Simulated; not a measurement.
Wavefunction ladder for `[AlH2][O]C=S`

```xyz
7

Al   -1.1776    0.7803    0.2780
O     0.4837    0.3152    0.3069
C     1.1379   -0.6967   -0.2306
S     2.7215   -0.9593   -0.0835
H    -2.1604   -0.1468   -0.5357
H    -1.5126    2.0886    1.0767
H     0.5075   -1.3811   -0.8118
```

Total charge 0; spin multiplicity 1. The structure was optimised at the PBE0-D4/def2-TZVP level. It is one conformer, not always the lowest. Frozen core, restricted reference. CBS rows extrapolate triple and quadruple zeta; past MP2 they add the triple-zeta difference.

| basis | HF (Eh) | MP2 corr. | CCSD corr. | (T) | CCSD(T) total |
| --- | --- | --- | --- | --- | --- |
| def2-SVP | ? | ? | ? | -0.01804 | ? |
| def2-TZVPP | -754.01343 | -0.63865 | -0.66969 | -0.03075 | -754.71387 |
| def2-QZVPP | -754.03760 | -0.68871 | – | – | – |
| CBS(def2) | -754.04093 | -0.72579 | ? | as TZ | ? |

(1) Fill in the withheld values. (An estimate is asked.)

## Answers

(1) The calculation gave: def2-SVP HF (Eh): -753.64971; def2-SVP MP2 corr.: -0.50281; def2-SVP CCSD corr.: -0.53692; def2-SVP CCSD(T) total: -754.20467; CBS(def2) CCSD corr.: -0.75683; CBS(def2) CCSD(T) total: -754.82851.

Wall times of runs on this molecule (7 atoms): PBE0-D4/def2-SVP single point, 0.45 s; PBE0-D4/def2-TZVPP single point, 1.1 s; PBE0-D4/def2-TZVP relaxation, 11 s; PBE0-D4/def2-TZVP vibrational analysis, 33 s. They ran on 2 threads of AMD EPYC 9R45. The hosts were shared, so the times are rough. The program was a development build.
